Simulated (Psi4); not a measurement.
C2H3O (SMILES [CH]1CO1), doublet, geometry from GFN2-xTB.

The Psi4 input:
```
memory 2 GB

molecule mol {
0 2
C     0.010874    0.762321   -0.354517
O     0.036043    0.063011    0.803685
C     0.046790   -0.682894   -0.413052
H    -0.767466    1.463947   -0.590359
H    -0.849816   -1.267184   -0.594419
H     0.982954   -1.177411   -0.639284
}

set {
  basis 3-21g
  reference uks
}

energy('r2scan')
print_variables()
```

Task: What does this run give for the <S^2>, dipole moment?

Result: 
- <S^2> = 0.753
- dipole moment = 1.77 D

These values belong to the state on which the SCF converged, which isn't shown to be the lowest.
